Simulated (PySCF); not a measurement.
## Correlation energy of Md(89+) (mendelevium, charge +89)

[Ne] 3s2, closed-shell 1S. All numbers are calculated (PySCF 2.14, the spin-free X2C one-electron Hamiltonian (Gaussian nucleus), in an even-tempered Gaussian basis (16 s from 36 bohr⁻², ratio 2.5; 13 p from 47 bohr⁻², ratio 2.5; 4 d from 170 bohr⁻², ratio 2.7; 4 f from 250 bohr⁻², ratio 2.7)). Frozen: 1s2; 10 electrons correlated; the 18 highest virtual orbitals of each spin left out.

```tsv
level	correlation energy (mhartree)
CCSD	-516.80
(T)	-0.11
CCSD(T)	-516.91
```

Diagnostics: T1 = 3.9e-05, D1 = 0.0001, largest double amplitude 0.014.

Cost of the coupled-cluster step: about 2.1 core-seconds, for 10 correlated electrons.

Iterations:

```
CC2 = 0
CCSD nocc = 5, nmo = 84
frozen orbitals [0, 85, 86, 87, 88, 89, 90, 91, 92, 93, 94, 95, 96, 97, 98, 99, 100, 101, 102]
max_cycle = 100
direct = 0
conv_tol = 1e-08
conv_tol_normt = 1e-06
diis_space = 8
diis_start_cycle = 0
Init t2, MP2 energy = -23728.4010701792  E_corr(MP2) -0.512996268913438
Init E_corr(CCSD) = -0.512996268913447
cycle = 1  E_corr(CCSD) = -0.51647610872886  dE = -0.00347983982  norm(t1,t2) = 0.0014447
cycle = 2  E_corr(CCSD) = -0.516774342760955  dE = -0.000298234032  norm(t1,t2) = 0.000123628
cycle = 3  E_corr(CCSD) = -0.516799976400132  dE = -2.56336392e-05  norm(t1,t2) = 1.08471e-05
cycle = 4  E_corr(CCSD) = -0.516799955518093  dE = 2.0882039e-08  norm(t1,t2) = 3.78295e-08
cycle = 5  E_corr(CCSD) = -0.516799955271959  dE = 2.4613378e-10  norm(t1,t2) = 1.54565e-10
CCSD converged
E(CCSD) = -23728.40487386555  E_corr = -0.5167999552719593
CCSD(T) correction = -0.000109106059159096
```

At this charge the one-electron X2C treatment keeps the bare 1/r₁₂, with no two-electron picture change or Breit term. The effect here is smaller than on the frozen 1s shell; and a scalar Hamiltonian misses the large spin-orbit splitting of the p shells, which matters for ns² → np² pairs.
